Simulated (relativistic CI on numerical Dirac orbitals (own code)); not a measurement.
Electric-dipole lines of Ra⁵⁹⁺

Calculated at this level of theory: Dirac-Coulomb-Breit CI, KLI orbitals optimised for each configuration, a model potential for QED, unscaled Slater integrals (own radial code, finite nucleus).

CI space (outside the closed core [Ar]): 3d10 4s, 3d10 4p, 3d10 4d, 3d10 4f, 3d10 5s, 3d10 5p, 3d10 5d, 3d10 5f, 3d10 5g, 3d10 6s, 3d9 4s2, 3d10 6p, 3d10 6d, 3d10 6f, 3d9 4s 4p, 3d10 7s, 3d9 4s 4d, 3d10 8s, 3d9 4s 4f, 3d9 4s 5s, 3d9 4s 5p, 3d9 4s 5d, 3d9 4s 5f. Double excitations out of closed p, d and f shells are left out; levels of such configurations are missing from the list, as are those of other unlisted configurations, and high levels can miss mixing partners.

```tsv
λ vac (nm)	Lower	Upper	A (s⁻¹)	E lower (eV)	E upper (eV)
0.36072	3d10 4s 2S_1/2 [1]	3d9 4s 4f 2P°_3/2 [123]	8.38e+14	0.00	3437.09
0.36097	3d10 4s 2S_1/2 [1]	3d9 4s 4f 2P°_1/2 [122]	8.77e+14	0.00	3434.75
0.37596	3d10 4s 2S_1/2 [1]	3d9 4s 4f 2P°_1/2 [107]	4.73e+14	0.00	3297.84
0.37598	3d10 4s 2S_1/2 [1]	3d9 4s 4f 2P°_3/2 [106]	4.83e+14	0.00	3297.66
0.87343	3d10 4d 2D_3/2 [4]	3d10 5f 2F°_5/2 [13]	3.15e+13	587.10	2006.61
0.90154	3d10 4d 2D_5/2 [5]	3d10 5f 2F°_7/2 [14]	3.42e+13	640.00	2015.25
1.0186	3d10 4f 2F°_5/2 [6]	3d10 5g 2G_7/2 [15]	5.96e+13	848.58	2065.73
1.0284	3d10 4f 2F°_7/2 [7]	3d10 5g 2G_9/2 [16]	6.11e+13	863.92	2069.49
1.7080	3d10 5d 2D_5/2 [12]	3d10 6f 2F°_7/2 [29]	8.18e+12	1913.32	2639.24
2.7293	3d9 4s 4p 2F°_7/2 [22]	3d9 4s 4d 4G_9/2 [54]	2.90e+12	2537.53	2991.80
2.7401	3d10 4p 2P°_1/2 [2]	3d10 4d 2D_3/2 [4]	2.94e+12	134.61	587.10
3.0985	3d9 4s2 2D_5/2 [17]	3d9 4s 4p 2D°_5/2 [41]	3.07e+12	2411.60	2811.75
3.1313	3d9 4s2 2D_5/2 [17]	3d9 4s 4p 2F°_7/2 [39]	3.01e+12	2411.60	2807.56
3.1885	3d10 4s 2S_1/2 [1]	3d10 4p 2P°_3/2 [3]	1.96e+12	0.00	388.85
4.9367	3d10 4p 2P°_3/2 [3]	3d10 4d 2D_5/2 [5]	6.49e+11	388.85	640.00
5.5371	3d10 4d 2D_5/2 [5]	3d10 4f 2F°_7/2 [7]	3.49e+11	640.00	863.92
5.7334	3d10 5p 2P°_1/2 [9]	3d10 5d 2D_3/2 [11]	9.17e+11	1671.17	1887.42
6.6341	3d10 5s 2S_1/2 [8]	3d10 5p 2P°_3/2 [10]	5.99e+11	1605.08	1791.97
10.217	3d10 5p 2P°_3/2 [10]	3d10 5d 2D_5/2 [12]	2.09e+11	1791.97	1913.32
12.164	3d10 5d 2D_5/2 [12]	3d10 5f 2F°_7/2 [14]	1.17e+11	1913.32	2015.25
```

Terms are leading LS components. Brackets give the number of a level in order of energy, since labels repeat. The list gives strong lines, with weight on those to low levels, without lines whose two gauges differ by over a factor of 2.5, among the lowest 127 of 227 levels, so that lines to higher ones, which can be the strongest, are missing. Levels whose partners in the same complex of configurations lie outside the list can be far off, and so can their lines. Rates are taken at the computed energies, electric ones in the length gauge.

At this charge energies of transitions that change n are usually good to better than 1 %, and those within a shell (Δn = 0) to a few per cent.

Q: From the table, what is the radiative lifetime of 3d10 5f 2F°_7/2?

A: The listed rates from this level add up to about 3.43e+13 s⁻¹, 100 % of its decay; with all channels τ = 2.90e-14 s.

LS names give the leading component of a level, which can be under half, so a name can repeat, a term be missing and a line seem to break the LS rules.

Cost: the run behind this took 1.1 s on one thread of Arm Neoverse V2. The host was shared with other jobs, which can slow a run.
